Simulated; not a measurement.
Results of a calculation; reference values are marked as such.
Effect of the nuclear size on neutral livermorium, [Rn] 5f14 6d10 7s2 7p4. Code: a radial shooting solver on a logarithmic mesh with Libxc functionals. Model: Dirac Kohn-Sham, BLYP, spin-unpolarised, spherical densities, finite nucleus; open shells are shared between the two j in proportion to 2j + 1; Fermi nuclear charge, rms radius 6.12 fm. The rms radius is varied about that value; shifts are against it.

rms radius (fm)  total energy shift (eV)  density at nucleus (e/bohr^3)  1s1/2 shift (meV)  2s1/2 shift (meV)  6s1/2 shift (meV)  6p1/2 shift (meV)  7s1/2 shift (meV)  7p1/2 shift (meV)  7p3/2 shift (meV)
4.9164                             -1520                      6.325e+07            -528000            -119000               -658               -113               -102              -9.94               4.32
5.743                               -478                      5.396e+07            -166000             -37300               -207              -35.6              -31.9              -3.14               1.36
6.1226                                 0                      5.053e+07              0.000              0.000              0.000              0.000              0.000              0.000              0.000
6.6675                               686                      4.631e+07             238000              53300                296               51.2               45.6               4.52              -1.96
6.9798                              1080                      4.418e+07             375000              83800                464               80.6               71.6               7.12              -3.08

Slopes of the eigenvalues against <r^2> in GHz/fm^2, as finite differences over the two radii next to the reference (eigenvalue slopes, not the field-shift constants of lines): 1s1/2 8520000, 2s1/2 1910000, 6s1/2 10600, 6p1/2 1830, 7s1/2 1630, 7p1/2 161, 7p3/2 -70.0.

Run times: 5 timed runs behind this needed 0.34 to 0.36 s of wall time each (median 0.35 s), on one thread of Intel Xeon Platinum 8259CL. The hosts were shared with other jobs, which can slow a run.
